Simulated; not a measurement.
Reactions of C$_{8}$H$_{14}$O$_{2}$, SMILES `CC(=O)CC(=O)CC(C)C`.

Calculated with an electronic-structure code (gas phase, PBE0-D4/def2-TZVP geometries, no zero-point term in ΔE). CCSD(T)/CBS is the MP2 limit (def2-TZVPP, def2-QZVPP) plus CCSD(T) − MP2 in def2-TZVPP, frozen cores. This one scheme is used for every species, atoms too. Functionals use def2-TZVPP. No spin–orbit coupling; open shells (•) take unrestricted orbitals. Spin–orbit coupling would lower the free atoms: a little for C, O. Elements past krypton have def2 core potentials. For Cd outer-core shells are correlated without core-valence functions, so the limit isn't a true one: a few kJ/mol of doubt a bond, and 10 to 20 or more in all where bonds break to atoms. Each species was taken in one conformer, which may not be the lowest.

| reaction | r2SCAN-D4 (kJ/mol) |
| --- | --- |
| `CC(=O)CC(=O)CC(C)C` → `CCCC(C(C)=O)C(C)=O` | 2 |
| `CC(=O)CC(=O)CC(C)C` + H₂O → `CC(C)CC(=O)O` + acetone | -56 |
| `CC(=O)CC(=O)CC(C)C` + `CCCCN` → `CCCCNC(C)C` + `CC(=O)CC(C)=O` | 19 |
| `CC(=O)CC(=O)CC(C)C` + H₂ → `CC(=O)CC(C)=O` + propane | -57 |
| `CC(=O)CC(=O)CC(C)C` → `CC(=O)OC1CCCCC1` | -46 |
| `CC(=O)CC(=O)CC(C)C` + CH₄ → `CC(=O)CC(C)=O` + `CC(C)C` | 7 |
| `CC(=O)CC(=O)CC(C)C` → 8 C• + 14 H• + 2 O• | 10182 |
| `CC(=O)CC(=O)CC(C)C` → `CC(=O)C(C(C)=O)C(C)C` | -5 |
| `CC(=O)CC(=O)CC(C)C` + `[NH2][Cd][OH]` → `CC(C)[O][Cd][NH2]` + `CC(=O)CC(C)=O` | 23 |
| `CC(=O)CC(=O)CC(C)C` + CH₄ → `CCC(=O)CC(C)=O` + propane | 9 |

Q: Give the CCSD(T)/CBS values in the same order. (Estimate.)

A: the program gave: 2, -41, 24, -52, -49, 8, 10128, -6, 36, 12 kJ/mol.

Largest T1 diagnostic: 0.016, for `[NH2][Cd][OH]`.

Wall times of runs on species here (2 to 25 atoms): PBE0-D4/def2-TZVPP single point (17 runs), 0.05 to 13 s each on 2 to 5 threads, plus one NVIDIA H100 GPU for 9 of the runs; PBE0-D4/def2-TZVP vibrational analysis (8 runs), 0.15 s to 2.6 min each on 2 to 4 threads, plus one NVIDIA H100 GPU for one of the runs. They ran on AMD EPYC 7R13 or Intel Xeon 6975P-C (where recorded). Some hosts and some GPUs were shared, and the program was a development build.
